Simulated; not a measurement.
Values are calculated unless marked as measured or tabulated.
Exchange energies: the exact (Fock) value of the Kohn-Sham orbitals and density-functional approximations, as 100 (|E| - |E exact|)/|E exact|, negative where the magnitude is too small. Species: Pr41+ [Ar]; Rh35+ [Ne]; Hg [Hg]; He [He]. Code: a radial shooting solver on a logarithmic mesh with Libxc functionals. Model: non-relativistic Kohn-Sham, LDA (Slater exchange, Perdew-Wang correlation), spin-polarised, spherical densities, point nucleus. Every spin shell is full or empty, so the densities are truly spherical. Functionals are evaluated on that one density, not self-consistently.

functional          Pr41+     Rh35+        Hg         He
exact (hartree)  -126.188  -73.4086  -344.957  -0.997931
LDA                 -6.44     -8.15     -3.76     -13.65
PBE                 -0.37     -1.03     -0.31      -0.84
PBEsol              -2.80     -3.79     -1.76      -5.37
RPBE                +0.03     -0.43     -0.19      +0.90
PW86                +0.29     -0.17     -0.36      +1.09
SOGGA               -2.84     -3.86     -1.77      -5.58
G96                 +0.46     -0.10     +0.50      +0.58
revTPSS             -0.65     -0.91     -0.87      +0.56

Timing: 4 timed runs behind this needed 0.16 to 0.63 s of wall time each, on one thread (processor not recorded).
